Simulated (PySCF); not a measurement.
HBeF, singlet, at a GFN2-xTB geometry (such geometries of metal compounds can be far from the true shape), atoms displaced at random by about 0.08 Å a coordinate.

Here is a job for PySCF.
```python
from pyscf import gto, scf, dft

mol = gto.Mole()
mol.atom = '''
    Be   -0.008333    0.014845   -0.832510
    H     0.028551    0.037122   -1.991101
    F     0.092761   -0.066255    0.539142
'''
mol.basis = '6-31g'
mol.charge = 0
mol.spin = 0
mol.verbose = 4
mol.build()

mf = dft.RKS(mol)
mf.xc = 'pbe'
mf.kernel()
g = mf.nuc_grad_method()
grad = g.kernel()
```

Question: What does this run give for the total energy, number of basis functions, nuclear repulsion energy, Mulliken (on the basis functions themselves) charges in atom order, HOMO-LUMO gap, dipole moment?

Answer: 
- total energy: -115.083487 Ha
- number of basis functions: 20
- nuclear repulsion energy: 17.5329 Eh
- Mulliken (on the basis functions themselves) charges in atom order: Be1 0.33, H2 0.02, F3 -0.35
- HOMO-LUMO gap: 8.13 eV
- dipole moment: 0.79 D
